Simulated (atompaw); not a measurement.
# Scattering properties, PAW (atompaw) potential for lanthanum (La)

atompaw 4.2.0.5 input, output lines left out:

```
La 57
GGA-PBE scalarrelativistic loggrid 2001 logderivrange -5 5 251
6 6 5 4 0 0
6 0 1.5
6 1 0
5 2 1.5
4 3 0
0 0 0
c
c
c
c
v
v
c
c
c
v
v
c
c
v
v
3
2.90 2.70 2.60 2.50
n
n
y
2.05
n
y
0.8
n
bloechl sinc
bessel
```

The phase is arctan(r·u′/u) with u = r·R(r), unwrapped; energies in Ry, scanned from -5 to 5 Ry. A pole is an energy at which the radial function vanishes at the test radius. The pseudo phase is shifted by a multiple of π to meet the all-electron one at the reference energy, and phase errors are pseudo minus all-electron; the curves can meet again beyond the range given. Levels narrower than the energy grid can be missing from the lists of poles.

```
channel  radius (bohr)  reference energy (Ry)  poles, all-electron  poles, pseudo  unbroken range about the reference energy with phases within 0.05 rad  phase error 1 Ry above the reference energy (rad)
      s           2.90                  -0.25          -2.66, 3.43    -2.66, 3.22                                                              below 4.5                                             -0.009
      p           2.90                  -0.09          -1.28, 4.73    -1.28, 4.60                                                        the whole range                                             -0.001
      d           2.90                  -0.19                 0.83           0.83                                                        the whole range                                             -0.000
      f           2.90                  -0.26          -0.18, 3.56    -0.18, 3.98                                                              below 4.0                                             +0.000
```

Phases in the s channel:

```tsv
E (Ry)	all-electron	pseudo
-5.00	1.389	1.389
-4.52	1.373	1.372
-4.04	1.348	1.348
-3.56	1.300	1.299
-3.08	1.051	1.050
-2.60	-1.617	-1.617
-2.12	-1.747	-1.748
-1.64	-1.809	-1.809
-1.16	-1.874	-1.875
-0.68	-1.972	-1.972
-0.20	-2.163	-2.163
0.28	-2.674	-2.676
0.76	-3.738	-3.748
1.24	-4.288	-4.297
1.72	-4.489	-4.497
2.20	-4.588	-4.597
2.68	-4.649	-4.660
3.16	-4.692	-4.707
3.64	-4.727	-4.748
4.12	-4.758	-4.791
4.60	-4.789	-4.846
```

Time and hardware: the atompaw run behind this took 16 s of wall time on one thread (processor not recorded).
